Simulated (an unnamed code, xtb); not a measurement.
Two isomers of C5H3FN2O

We compare a, `Cc1nc(C#N)c(F)o1`, a singlet, with b, `O=Cc1ncc(F)cn1`, a singlet. Both are isolated molecules in the gas phase, relaxed with PBE-D3(BJ)/def2-SVP; the shapes shown needn't be the lowest conformers.

a (Å):

```yaml
atoms:
  - { symbol: C, position_ang: [-1.4185, -1.2613, 2.6525] }
  - { symbol: C, position_ang: [-0.6154, -1.1133, 1.4149] }
  - { symbol: C, position_ang: [0.7587, -1.2568, -0.2336] }
  - { symbol: C, position_ang: [1.8107, -1.7350, -1.0604] }
  - { symbol: C, position_ang: [-0.0579, -0.1640, -0.4451] }
  - { symbol: F, position_ang: [-0.1342, 0.7272, -1.3975] }
  - { symbol: N, position_ang: [0.3681, -1.8422, 0.9752] }
  - { symbol: N, position_ang: [2.6762, -2.1149, -1.7566] }
  - { symbol: O, position_ang: [-0.9302, -0.0482, 0.5724] }
  - { symbol: H, position_ang: [-1.0490, -2.1430, 3.2046] }
  - { symbol: H, position_ang: [-2.4935, -1.4024, 2.4195] }
  - { symbol: H, position_ang: [-1.3298, -0.3644, 3.2987] }
```

b (Å):

```xyz
12

C    -2.6137   -0.8796    0.9657
C    -1.1141   -0.9746    0.8388
C     0.8597   -1.5109    1.8683
C     1.5368   -1.1674    0.6888
C     0.7804   -0.7202   -0.4086
F     2.8654   -1.2621    0.6097
N    -0.4719   -1.4126    1.9402
N    -0.5484   -0.6236   -0.3324
O    -3.3558   -0.5067    0.0827
H    -2.9726   -1.1984    1.9882
H     1.4183   -1.8667    2.7524
H     1.2814   -0.4415   -1.3534
```

Energies in hartree; the thermal terms are from GFN2-xTB frequencies at re-optimised GFN2-xTB minima (ideal gas, soft modes damped towards free rotors, one conformer each, 298.15 K, 1 atm) and include the zero-point energy:

|  | a | b |
| --- | --- | --- |
| E, CCSD(T)/def2-SVP | −475.274467 | −475.275064 |
| E, MP2/def2-SVP | −475.196324 | −475.193679 |
| E, MP2/def2-TZVPP | −476.066636 | −476.065848 |
| zero-point energy | 0.074737 | 0.073909 |
| H(298 K) − E | 0.083712 | 0.082283 |
| G(298 K) − E | 0.041480 | 0.041453 |

Question: Correct the CCSD(T) difference for the basis set by the MP2 change, then work out ΔE, ΔE₀, ΔH and ΔG for a → b in kJ/mol (1 Eh = 2625.50 kJ/mol) and the equilibrium ratio [b]/[a].

Answer: 1. Differences b − a: CCSD(T) −0.000597, MP2 in the small set +0.002645, MP2 in the large set +0.000788 Eh.
2. ΔE = −0.000597 + (+0.000788 − (+0.002645)) = −0.002454 Eh = −6.44 kJ/mol.
3. ΔE₀ = ΔE + ΔZPE = −0.002454 + (−0.000828) Eh = −8.62 kJ/mol.
4. ΔH = ΔE + (−0.001429) Eh = −10.19 kJ/mol.
5. ΔG = ΔE + (−0.000027) Eh = −6.51 kJ/mol, so ΔS = (ΔH − ΔG)/T = −12.3 J/(mol K).
6. kT = 0.9442 mEh, so K = [b]/[a] = exp(−ΔG/kT) = exp(+2.63) ≈ 14.

The sums favour b, but ΔE leans on the basis-set step (CCSD(T) alone has the other sign or is under 1 kcal/mol), so the order isn't settled. An error of 4 kJ/mol in ΔG would change K by a factor of 5. GFN2-xTB, HF/STO-3G, MP2/def2-SVP gave ΔE the other sign. Mirror images and further conformers aren't counted.

As drawn, b has 1 C=O, 2 C∷N, 1 C∷C in place of 1 C–C, 1 C≡N, 2 C∷O (∷ is an aromatic bond). Structure a has a 5-membered ring (with an aromatic ring), b a 6-membered ring (with an aromatic ring).

Other levels gave ΔE = +16.6 (GFN2-xTB); +113.6 (HF/STO-3G, GFN2-xTB geometries); −23.6 (r2SCAN-D4/def2-SVP, GFN2-xTB geometries); −21.7 (PBE-D3(BJ)/def2-SVP); −25.2 (HF/def2-SVP); +6.9 (MP2/def2-SVP); −1.6 (CCSD(T)/def2-SVP) kJ/mol. The correlated steps freeze 9 core orbitals. Programs: unnamed code, xtb 6.7.1.

Wall time of the runs with 12 atoms in the input: unnamed code (10 runs), 0.2 to 44 s each. They ran on 4 threads of Arm Neoverse V1. The hosts were shared with other jobs. The unnamed code was a development build.
